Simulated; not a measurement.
Ionisation ladder of tungsten, from W22+ to W43+. Each ion is in the ground configuration listed by NIST, and IE = E(next ion) - E(this ion). All-electron calculation, Dirac Kohn-Sham, relativistic LDA (MacDonald-Vosko exchange, VWN5 correlation), spin-unpolarised, spherical densities, finite nucleus; open shells fill j = l - 1/2 first; Fermi nuclear charge, rms radius 5.3658 fm. Program: a radial shooting solver on a logarithmic mesh with Libxc functionals.

species      configuration  E (hartree)  IE, Delta-SCF (eV)  -e(HOMO) (eV)   HOMO  <r> HOMO (bohr)  IE, NIST (eV)       kind  error (eV)
W22+         [Kr] 4d10 4f6  -15924.0573              638.85         616.04  4f5/2            0.473            641  semi-emp.        -1.8
W23+         [Kr] 4d10 4f5  -15900.5801              685.26         661.86  4f5/2            0.465            686  semi-emp.        -0.3
W24+         [Kr] 4d10 4f4  -15875.3974              732.83         708.85  4f5/2            0.457            734  semi-emp.        -1.3
W25+         [Kr] 4d10 4f3  -15848.4662              781.56         757.01  4f5/2            0.450            784  semi-emp.        -2.8
W26+         [Kr] 4d10 4f2  -15819.7443              831.42         806.30  4f5/2            0.443            833  semi-emp.        -2.0
W27+         [Kr] 4d10 4f1  -15789.1902              882.39         856.72  4f5/2            0.436            881  semi-emp.        +1.0
W28+             [Kr] 4d10  -15756.7629              1128.2         1103.4  4d5/2            0.452           1132  semi-emp.        -4.0
W29+              [Kr] 4d9  -15715.3015              1178.2         1153.1  4d5/2            0.448           1180  semi-emp.        -1.8
W30+              [Kr] 4d8  -15672.0043              1228.8         1203.4  4d5/2            0.444           1230  semi-emp.        -1.6
W31+              [Kr] 4d7  -15626.8485              1279.9         1254.2  4d5/2            0.441           1283  semi-emp.        -3.5
W32+              [Kr] 4d6  -15579.8118              1331.7         1305.7  4d5/2            0.437           1335  semi-emp.        -3.4
W33+              [Kr] 4d5  -15530.8721              1384.1         1357.8  4d5/2            0.433           1387  semi-emp.        -2.7
W34+              [Kr] 4d4  -15480.0076              1456.2         1429.2  4d3/2            0.424           1460  semi-emp.        -3.7
W35+              [Kr] 4d3  -15426.4936              1510.5         1483.2  4d3/2            0.420           1512  semi-emp.        -1.9
W36+              [Kr] 4d2  -15370.9848              1565.3         1537.8  4d3/2            0.417           1569  semi-emp.        -3.8
W37+              [Kr] 4d1  -15313.4602              1620.7         1592.9  4d3/2            0.414           1622  semi-emp.        -1.0
W38+                  [Kr]  -15253.8990              1830.3         1803.0  4p3/2            0.422           1830  semi-emp.        +0.5
W39+     [Ar] 3d10 4s2 4p5  -15186.6367              1885.0         1857.6  4p3/2            0.420           1883  semi-emp.        +2.1
W40+     [Ar] 3d10 4s2 4p4  -15117.3630              1940.1         1912.5  4p3/2            0.417           1941  semi-emp.        -0.5
W41+     [Ar] 3d10 4s2 4p3  -15046.0669              1995.3         1967.7  4p3/2            0.415           1995  semi-emp.        +0.5
W42+     [Ar] 3d10 4s2 4p2  -14972.7400              2151.3         2122.1  4p1/2            0.393           2149  semi-emp.        +2.2
W43+     [Ar] 3d10 4s2 4p1  -14893.6814              2209.7         2180.5  4p1/2            0.390           2210  semi-emp.        -0.3

Reference values: NIST Atomic Spectra Database (exp. = measured, semi-emp. = semi-empirical, theory = theoretical value adopted there). Errors are taken from the NIST values before rounding. The ionisation energy per charge of the ion left behind rises most, in proportion, at W28+ ([Kr] 4d10), from 31.514 to 38.904 eV. Against the entries that are not theoretical the mean signed error is -0.1 % and the largest -0.4 %. Spin polarisation and multiplet splitting are left out, so open shells lie too high by an amount that depends on their filling.

Beside tabulated values, note that spin-unpolarised runs miss the spin-polarisation part of the exchange energy of open shells.

Timing: 23 timed runs behind this needed 0.08 to 0.13 s of wall time each (median 0.1 s), on one thread (processor not recorded).
